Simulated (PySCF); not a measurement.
PySCF input for Ti(OH)4 cation (H4O4Ti), SMILES [OH][Ti]([OH])([OH])[OH] (connectivity only; charge and spin as stated), charge +1, multiplicity 2, B3LYP/def2-TZVP. Geometry: ωB97X-D3(BJ)/def2-SVP. The multiplicity is an assumed one; no other spin state was optimised. The isomer is the one that the SMILES or the coordinates give; other isomers of the formula were not compared. One conformer was computed; it need not be the lowest.

```python
import numpy as np
from pyscf import gto, scf, dft, lo
from pyscf.data import radii
from pyscf.prop.polarizability import uks as pol

mol = gto.M(
    atom='''
    Ti    0.09454311    0.07383874    0.06003745
    O     1.18297039    0.92557635   -0.96627305
    H     1.55547033    1.71989065   -1.37663410
    O    -1.10143640    1.04321518    0.84169955
    H    -1.60253050    1.40853790    1.58562552
    O    -1.18503440   -1.04446435   -1.21049932
    H    -1.64686884   -1.88319908   -0.97319372
    O     0.84941081   -1.09484714    1.08427182
    H     1.64669731   -1.50552188    1.44978663
    ''',
    basis='def2-TZVP',
    charge=1,
    spin=1,
    max_memory=1600,
    verbose=4,
)
mf = dft.UKS(mol, xc='b3lyp').density_fit(auxbasis='def2-universal-jkfit')
mf.grids.level = 3
mf.conv_tol = 1e-10
mf.max_cycle = 100
mf.kernel()
fine, coarse = mf.grids, dft.Grids(mol).set(level=1).build(with_non0tab=True)
for _ in range(3):  # follow internal instabilities
    mf.grids = coarse
    mo, _, stable, _ = mf.stability(return_status=True, nroots=4)
    mf.grids = fine
    if stable:
        break
    mf.kernel(mf.make_rdm1(mo, mf.mo_occ))
mf.analyze()

dm = mf.make_rdm1()
dma, dmb = (dm[0], dm[1]) if dm.ndim == 3 else (dm / 2, dm / 2)
S, Zs, sl = mol.intor('int1e_ovlp'), mol.atom_charges(), mol.aoslice_by_atom()[:, 2:]
def atom_sum(d, blocks=sl):
    return np.array([d[p0:p1].sum() for p0, p1 in blocks])
pop = {'Mulliken': (atom_sum(np.diag(dma @ S)), atom_sum(np.diag(dmb @ S)))}
for name, c in (('lowdin', lo.orth_ao(mol, 'lowdin', pre_orth_ao=None)), ('meta_lowdin', lo.orth_ao(mol, 'meta_lowdin'))):
    c = S @ c
    pop[name] = (atom_sum(np.diag(c.T @ dma @ c)), atom_sum(np.diag(c.T @ dmb @ c)))

for name, (a, b) in pop.items():
    print(name, 'charges', (Zs - a - b).round(4), 'spin', (a - b).round(4))
PS, RS = (dma + dmb) @ S, (dma - dmb) @ S
mayer = np.array([[(PS[a:b, c:d] * PS[c:d, a:b].T + RS[a:b, c:d] * RS[c:d, a:b].T).sum() for c, d in sl] for a, b in sl])
c = S @ lo.orth_ao(mol, 'lowdin', pre_orth_ao=None)
wa, wb = c.T @ dma @ c, c.T @ dmb @ c
wiberg = np.array([[2 * (wa[a:b, e:f]**2 + wb[a:b, e:f]**2).sum() for e, f in sl] for a, b in sl])
for i in range(mol.natm):
    for j in range(i):
        if max(mayer[i, j], wiberg[i, j]) > 0.1:
            print(f'bond order {mol.atom_symbol(j)}{j + 1}-{mol.atom_symbol(i)}{i + 1}: Mayer {mayer[i, j]:.3f}, Wiberg (Lowdin) {wiberg[i, j]:.3f}')
# multipoles about the centre of nuclear charge
Zn = np.array([gto.charge(mol.atom_pure_symbol(i)) for i in range(mol.natm)])
O = Zn @ mol.atom_coords() / Zn.sum()
R = mol.atom_coords() - O
with mol.with_common_orig(O):
    r, rr = mol.intor('int1e_r'), mol.intor('int1e_rr').reshape(3, 3, mol.nao, mol.nao)
dip = (Zs @ R - np.einsum('xij,ij->x', r, dma + dmb)) * 2.541746473
q2 = np.einsum('a,ax,ay->xy', Zs, R, R) - np.einsum('xyij,ij->xy', rr, dma + dmb)
quad = (1.5 * q2 - 0.5 * np.trace(q2) * np.eye(3)) * 1.3450342
print('dipole / D', dip.round(4), 'traceless quadrupole (Buckingham) / D A', quad.round(4))
# charges fitted to the electrostatic potential on shells of 1.4 to 2.0 van der Waals radii
rv = radii.VDW[Zn]
leb = dft.LebedevGrid.MakeAngularGrid(50)[:, :3]
pts = np.vstack([p for s in (1.4, 1.6, 1.8, 2.0) for i in range(mol.natm) for p in [mol.atom_coord(i) + s * rv[i] * leb]
                 for p in [p[(np.linalg.norm(p[:, None] - mol.atom_coords(), axis=2) >= s * rv - 1e-6).all(1)]]])
A = 1 / np.linalg.norm(pts[:, None] - mol.atom_coords(), axis=2)
V = A @ Zs - np.hstack([np.einsum('gij,ij->g', mol.intor('int1e_grids', grids=p), dma + dmb) for p in np.array_split(pts, 40)])
n = mol.natm
esp = np.linalg.solve(np.block([[A.T @ A, np.ones((n, 1))], [np.ones((1, n)), np.zeros((1, 1))]]), np.r_[A.T @ V, mol.charge])[:n]
print('ESP charges', esp.round(4))
p = pol.Polarizability(mf)
p.max_cycle_cphf = 60
try:
    alpha = p.polarizability()
except RuntimeError as err:
    print('polarisability failed:', err)
```

It prints:

```
PySCF version 2.14.0

[INPUT] verbose = 4
[INPUT] num. atoms = 9
[INPUT] num. electrons = 57
[INPUT] charge = 1
[INPUT] spin (= nelec alpha-beta = 2S) = 1
[INPUT] symmetry False subgroup None
[INPUT] Mole.unit = angstrom
[INPUT] Symbol           X                Y                Z      unit          X                Y                Z       unit  Magmom
[INPUT]  1 Ti     0.094543110000   0.073838740000   0.060037450000 AA    0.178660584865   0.139534995983   0.113454337717 Bohr   0.0
[INPUT]  2 O      1.182970390000   0.925576350000  -0.966273050000 AA    2.235490050570   1.749085808875  -1.825991426048 Bohr   0.0
[INPUT]  3 H      1.555470330000   1.719890650000  -1.376634100000 AA    2.939412918587   3.250122292700  -2.601461422737 Bohr   0.0
[INPUT]  4 O     -1.101436400000   1.043215180000   0.841699550000 AA   -2.081413139627   1.971390979189   1.590581628670 Bohr   0.0
[INPUT]  5 H     -1.602530500000   1.408537900000   1.585625520000 AA   -3.028343751262   2.661750867070   2.996397968921 Bohr   0.0
[INPUT]  6 O     -1.185034400000  -1.044464350000  -1.210499320000 AA   -2.239390464188  -1.973751568372  -2.287512188772 Bohr   0.0
[INPUT]  7 H     -1.646868840000  -1.883199080000  -0.973193720000 AA   -3.112131070680  -3.558730499233  -1.839069596947 Bohr   0.0
[INPUT]  8 O      0.849410810000  -1.094847140000   1.084271820000 AA    1.605153798145  -2.068961242863   2.048976784384 Bohr   0.0
[INPUT]  9 H      1.646697310000  -1.505521880000   1.449786630000 AA    3.111806925958  -2.845024027740   2.739699669756 Bohr   0.0

nuclear repulsion = 323.739856500388
number of shells = 75
number of NR pGTOs = 308
number of NR cGTOs = 193
basis = def2-TZVP
ecp = {}


[settings echo left out]
init E= -1153.02400017588
  alpha nocc = 29  HOMO = -0.430674928521473  LUMO = -0.126556196642612
  beta  nocc = 28  HOMO = -0.4470364887592  LUMO = -0.430674928521473

WARN: HOMO -0.430674928521473 >= LUMO -0.430674928521473

cycle= 1 E= -1152.27928371565  delta_E= 0.745  |g|= 1.17  |ddm|= 1.91
  alpha nocc = 29  HOMO = -0.350365155133196  LUMO = -0.313609802609055
  beta  nocc = 28  HOMO = -0.422202079889168  LUMO = -0.346869383193444
  HOMO = -0.350365155133  LUMO = -0.346869383193  gap/eV = 0.09512
cycle= 2 E= -1137.38758918009  delta_E= 14.9  |g|= 6.88  |ddm|= 2.49
  alpha nocc = 29  HOMO = -0.404652054542483  LUMO = -0.195064806116903
  beta  nocc = 28  HOMO = -0.402548065042698  LUMO = -0.374046141105289
  HOMO = -0.402548065043  LUMO = -0.374046141105  gap/eV = 0.77558
cycle= 3 E= -1152.49470362419  delta_E= -15.1  |g|= 0.903  |ddm|= 2.12
  alpha nocc = 29  HOMO = -0.546102381535828  LUMO = -0.320103870846475
  beta  nocc = 28  HOMO = -0.544621578516834  LUMO = -0.462780102751694
  HOMO = -0.544621578517  LUMO = -0.462780102752  gap/eV = 2.22702
cycle= 4 E= -1152.74925012066  delta_E= -0.255  |g|= 0.253  |ddm|= 0.498
  alpha nocc = 29  HOMO = -0.52336907042563  LUMO = -0.27196636662607
  beta  nocc = 28  HOMO = -0.521615627445415  LUMO = -0.455985715038508
  HOMO = -0.521615627445  LUMO = -0.455985715039  gap/eV = 1.78588
cycle= 5 E= -1152.7681953565  delta_E= -0.0189  |g|= 0.119  |ddm|= 0.152
  alpha nocc = 29  HOMO = -0.523853587522467  LUMO = -0.26800566039445
  beta  nocc = 28  HOMO = -0.522636136984736  LUMO = -0.442562079486613
  HOMO = -0.522636136985  LUMO = -0.442562079487  gap/eV = 2.17893
cycle= 6 E= -1152.77334545549  delta_E= -0.00515  |g|= 0.0423  |ddm|= 0.0775
  alpha nocc = 29  HOMO = -0.526158620187273  LUMO = -0.268878600680149
  beta  nocc = 28  HOMO = -0.524599081974537  LUMO = -0.437929066657432
  HOMO = -0.524599081975  LUMO = -0.437929066657  gap/eV = 2.35841
cycle= 7 E= -1152.77388789146  delta_E= -0.000542  |g|= 0.0206  |ddm|= 0.0248
  alpha nocc = 29  HOMO = -0.525012576875547  LUMO = -0.267322748765038
  beta  nocc = 28  HOMO = -0.523537092035339  LUMO = -0.440824957649504
  HOMO = -0.523537092035  LUMO = -0.44082495765  gap/eV = 2.25071
cycle= 8 E= -1152.77404862774  delta_E= -0.000161  |g|= 0.0032  |ddm|= 0.01
  alpha nocc = 29  HOMO = -0.524717954848786  LUMO = -0.266884610362445
  beta  nocc = 28  HOMO = -0.52323986528988  LUMO = -0.440491416976997
  HOMO = -0.52323986529  LUMO = -0.440491416977  gap/eV = 2.25170
cycle= 9 E= -1152.77405476882  delta_E= -6.14e-06  |g|= 0.00213  |ddm|= 0.00359
  alpha nocc = 29  HOMO = -0.524582609171258  LUMO = -0.267046339205411
  beta  nocc = 28  HOMO = -0.523112390520692  LUMO = -0.440618547639602
  HOMO = -0.523112390521  LUMO = -0.44061854764  gap/eV = 2.24477
cycle= 10 E= -1152.77405694008  delta_E= -2.17e-06  |g|= 0.00126  |ddm|= 0.00195
  alpha nocc = 29  HOMO = -0.524551120141077  LUMO = -0.267032743681224
  beta  nocc = 28  HOMO = -0.523086251619684  LUMO = -0.440596616310167
  HOMO = -0.52308625162  LUMO = -0.44059661631  gap/eV = 2.24466
cycle= 11 E= -1152.77405773418  delta_E= -7.94e-07  |g|= 0.000476  |ddm|= 0.000903
  alpha nocc = 29  HOMO = -0.524537520949342  LUMO = -0.266983382920451
[...]
pop of  1 O 4s        0.00031 | 0.00031
pop of  1 O 5s        0.00001 | 0.00001
pop of  1 O 2px       0.84710 | 0.84628
pop of  1 O 2py       0.80041 | 0.79686
pop of  1 O 2pz       0.82435 | 0.81483
pop of  1 O 3px       0.00140 | 0.00143
pop of  1 O 3py       0.00174 | 0.00184
pop of  1 O 3pz       0.00137 | 0.00150
pop of  1 O 4px       0.00011 | 0.00012
pop of  1 O 4py       0.00020 | 0.00020
pop of  1 O 4pz       0.00009 | 0.00009
pop of  1 O 3dxy      0.00058 | 0.00058
pop of  1 O 3dyz      0.00063 | 0.00064
pop of  1 O 3dz^2     0.00026 | 0.00027
pop of  1 O 3dxz      0.00029 | 0.00029
pop of  1 O 3dx2-y2    0.00056 | 0.00056
pop of  1 O 4dxy      0.00003 | 0.00003
pop of  1 O 4dyz      0.00003 | 0.00003
pop of  1 O 4dz^2     0.00003 | 0.00003
pop of  1 O 4dxz      0.00002 | 0.00002
pop of  1 O 4dx2-y2    0.00004 | 0.00004
pop of  1 O 4f-3      0.00006 | 0.00006
pop of  1 O 4f-2      0.00016 | 0.00017
pop of  1 O 4f-1      0.00006 | 0.00006
pop of  1 O 4f+0      0.00009 | 0.00009
pop of  1 O 4f+1      0.00004 | 0.00004
pop of  1 O 4f+2      0.00011 | 0.00011
pop of  1 O 4f+3      0.00016 | 0.00016
pop of  2 H 1s        0.29096 | 0.29129
pop of  2 H 2s        0.00457 | 0.00461
pop of  2 H 3s        0.00375 | 0.00375
pop of  2 H 2px       0.00044 | 0.00044
pop of  2 H 2py       0.00040 | 0.00040
pop of  2 H 2pz       0.00039 | 0.00038
pop of  3 O 1s        0.99997 | 0.99997
pop of  3 O 2s        0.83085 | 0.82844
pop of  3 O 3s        0.00167 | 0.00181
pop of  3 O 4s        0.00030 | 0.00032
pop of  3 O 5s        0.00001 | 0.00001
pop of  3 O 2px       0.82208 | 0.76600
pop of  3 O 2py       0.86272 | 0.84735
pop of  3 O 2pz       0.81830 | 0.80046
pop of  3 O 3px       0.00131 | 0.00150
pop of  3 O 3py       0.00138 | 0.00156
pop of  3 O 3pz       0.00165 | 0.00182
pop of  3 O 4px       0.00011 | 0.00011
pop of  3 O 4py       0.00011 | 0.00011
pop of  3 O 4pz       0.00019 | 0.00019
pop of  3 O 3dxy      0.00028 | 0.00032
pop of  3 O 3dyz      0.00052 | 0.00050
pop of  3 O 3dz^2     0.00041 | 0.00042
pop of  3 O 3dxz      0.00082 | 0.00085
pop of  3 O 3dx2-y2    0.00018 | 0.00019
pop of  3 O 4dxy      0.00002 | 0.00002
pop of  3 O 4dyz      0.00003 | 0.00003
pop of  3 O 4dz^2     0.00003 | 0.00003
pop of  3 O 4dxz      0.00004 | 0.00004
pop of  3 O 4dx2-y2    0.00002 | 0.00003
pop of  3 O 4f-3      0.00005 | 0.00005
pop of  3 O 4f-2      0.00019 | 0.00019
pop of  3 O 4f-1      0.00011 | 0.00011
pop of  3 O 4f+0      0.00004 | 0.00004
pop of  3 O 4f+1      0.00017 | 0.00018
pop of  3 O 4f+2      0.00008 | 0.00008
pop of  3 O 4f+3      0.00004 | 0.00004
pop of  4 H 1s        0.28907 | 0.29104
pop of  4 H 2s        0.00468 | 0.00477
pop of  4 H 3s        0.00378 | 0.00378
pop of  4 H 2px       0.00037 | 0.00033
pop of  4 H 2py       0.00045 | 0.00046
pop of  4 H 2pz       0.00041 | 0.00042
pop of  5 O 1s        0.99997 | 0.99998
pop of  5 O 2s        0.89189 | 0.87720
pop of  5 O 3s        0.00170 | 0.00200
pop of  5 O 4s        0.00036 | 0.00041
pop of  5 O 5s        0.00001 | 0.00001
pop of  5 O 2px       0.92833 | 0.38267
pop of  5 O 2py       0.83488 | 0.56658
pop of  5 O 2pz       0.95605 | 0.81795
pop of  5 O 3px       0.00098 | 0.00097
pop of  5 O 3py       0.00154 | 0.00142
pop of  5 O 3pz       0.00040 | 0.00080
pop of  5 O 4px       0.00006 | 0.00007
pop of  5 O 4py       0.00015 | 0.00014
pop of  5 O 4pz       0.00005 | 0.00006
pop of  5 O 3dxy      0.00095 | 0.00125
pop of  5 O 3dyz      0.00111 | 0.00100
pop of  5 O 3dz^2     0.00097 | 0.00065
pop of  5 O 3dxz      0.00062 | 0.00044
pop of  5 O 3dx2-y2    0.00070 | 0.00063
pop of  5 O 4dxy      0.00008 | 0.00005
pop of  5 O 4dyz      0.00008 | 0.00008
pop of  5 O 4dz^2     0.00006 | 0.00005
pop of  5 O 4dxz      0.00005 | 0.00004
pop of  5 O 4dx2-y2    0.00005 | 0.00004
pop of  5 O 4f-3      0.00001 | 0.00002
pop of  5 O 4f-2      0.00005 | 0.00006
pop of  5 O 4f-1      0.00007 | 0.00005
pop of  5 O 4f+0      0.00006 | 0.00003
pop of  5 O 4f+1      0.00004 | 0.00002
pop of  5 O 4f+2      0.00001 | 0.00003
pop of  5 O 4f+3      0.00011 | 0.00022
pop of  6 H 1s        0.27211 | 0.29510
pop of  6 H 2s        0.00552 | 0.00585
pop of  6 H 3s        0.00383 | 0.00384
pop of  6 H 2px       0.00042 | 0.00025
pop of  6 H 2py       0.00033 | 0.00029
pop of  6 H 2pz       0.00052 | 0.00059
pop of  7 O 1s        0.99997 | 0.99997
pop of  7 O 2s        0.83100 | 0.83056
pop of  7 O 3s        0.00164 | 0.00170
pop of  7 O 4s        0.00030 | 0.00031
pop of  7 O 5s        0.00001 | 0.00001
pop of  7 O 2px       0.80418 | 0.80343
pop of  7 O 2py       0.82056 | 0.81041
pop of  7 O 2pz       0.85127 | 0.84491
pop of  7 O 3px       0.00178 | 0.00183
pop of  7 O 3py       0.00137 | 0.00148
pop of  7 O 3pz       0.00150 | 0.00162
pop of  7 O 4px       0.00020 | 0.00020
pop of  7 O 4py       0.00010 | 0.00010
pop of  7 O 4pz       0.00011 | 0.00011
pop of  7 O 3dxy      0.00067 | 0.00067
pop of  7 O 3dyz      0.00029 | 0.00030
pop of  7 O 3dz^2     0.00037 | 0.00037
pop of  7 O 3dxz      0.00058 | 0.00057
pop of  7 O 3dx2-y2    0.00055 | 0.00056
pop of  7 O 4dxy      0.00003 | 0.00003
pop of  7 O 4dyz      0.00002 | 0.00002
pop of  7 O 4dz^2     0.00003 | 0.00003
pop of  7 O 4dxz      0.00003 | 0.00003
pop of  7 O 4dx2-y2    0.00004 | 0.00004
pop of  7 O 4f-3      0.00017 | 0.00017
pop of  7 O 4f-2      0.00016 | 0.00016
pop of  7 O 4f-1      0.00004 | 0.00004
pop of  7 O 4f+0      0.00009 | 0.00009
pop of  7 O 4f+1      0.00006 | 0.00006
pop of  7 O 4f+2      0.00009 | 0.00009
pop of  7 O 4f+3      0.00005 | 0.00005
pop of  8 H 1s        0.29175 | 0.29216
pop of  8 H 2s        0.00456 | 0.00460
pop of  8 H 3s        0.00372 | 0.00372
pop of  8 H 2px       0.00041 | 0.00041
pop of  8 H 2py       0.00039 | 0.00038
pop of  8 H 2pz       0.00045 | 0.00045
In total            29.00000 | 28.00000
 [note: PySCF takes these on meta-Lowdin orbitals]
 ** Mulliken atomic charges   ( Nelec_alpha | Nelec_beta ) **
charge of  0Ti =      1.49005  (    10.22373     10.28622 )
charge of  1O =     -0.60753  (     4.31066      4.29687 )
charge of  2H =      0.39862  (     0.30051      0.30087 )
charge of  3O =     -0.59647  (     4.34370      4.25277 )
charge of  4H =      0.40044  (     0.29876      0.30080 )
charge of  5O =     -0.27627  (     4.62137      3.65490 )
charge of  6H =      0.41134  (     0.28274      0.30592 )
charge of  7O =     -0.61716  (     4.31724      4.29992 )
charge of  8H =      0.39699  (     0.30128      0.30173 )

WARN: System has nonzero charge 1; the dipole moment is origin-dependent.
Location of origin: [0. 0. 0.]

Dipole moment(X, Y, Z, Debye): -0.86958, -1.18023,  0.42623
Mulliken charges [ 1.6515 -0.6531  0.3838 -0.6373  0.3858 -0.2666  0.4004 -0.6472  0.3827] spin [-6.890e-02  1.490e-02 -3.000e-04  9.310e-02 -1.900e-03  9.656e-01
 -2.130e-02  1.920e-02 -4.000e-04]
lowdin charges [ 0.4758 -0.1451  0.2108 -0.1304  0.2113  0.0972  0.2244 -0.1535  0.2094] spin [-5.77e-02  1.39e-02  1.00e-04  9.05e-02  8.00e-04  9.33e-01  1.70e-03
  1.75e-02  1.00e-04]
meta_lowdin charges [ 1.4901 -0.6075  0.3986 -0.5965  0.4004 -0.2763  0.4113 -0.6172  0.397 ] spin [-6.250e-02  1.380e-02 -4.000e-04  9.090e-02 -2.000e-03  9.665e-01
 -2.320e-02  1.730e-02 -4.000e-04]
bond order Ti1-O2: Mayer 1.156, Wiberg (Lowdin) 1.827
bond order O2-H3: Mayer 0.834, Wiberg (Lowdin) 1.009
bond order Ti1-O4: Mayer 1.111, Wiberg (Lowdin) 1.783
bond order O4-H5: Mayer 0.833, Wiberg (Lowdin) 1.009
bond order Ti1-O6: Mayer 0.355, Wiberg (Lowdin) 0.707
bond order O6-H7: Mayer 0.836, Wiberg (Lowdin) 1.042
bond order Ti1-O8: Mayer 1.155, Wiberg (Lowdin) 1.805
bond order O8-H9: Mayer 0.835, Wiberg (Lowdin) 1.011
dipole / D [-0.8696 -1.1802  0.4262] traceless quadrupole (Buckingham) / D A [[ 1.9174  5.2285 -0.3439]
 [ 5.2285  4.3034  1.9766]
 [-0.3439  1.9766 -6.2208]]
ESP charges [ 1.4752 -0.7241  0.5126 -0.7372  0.5275 -0.2586  0.4589 -0.7912  0.5369]
Isotropic polarizability 50.3312733605
Polarizability anisotropy 3.5021452172
```

Self-consistency was reached. The polarizabilities are in bohr³. The printed anisotropy is formed from the diagonal elements of the tensor alone, so it depends on the molecule's orientation; the off-diagonal elements (xy 0.73, xz −1.10, yz 2.19 bohr³) make the rotationally invariant anisotropy larger.
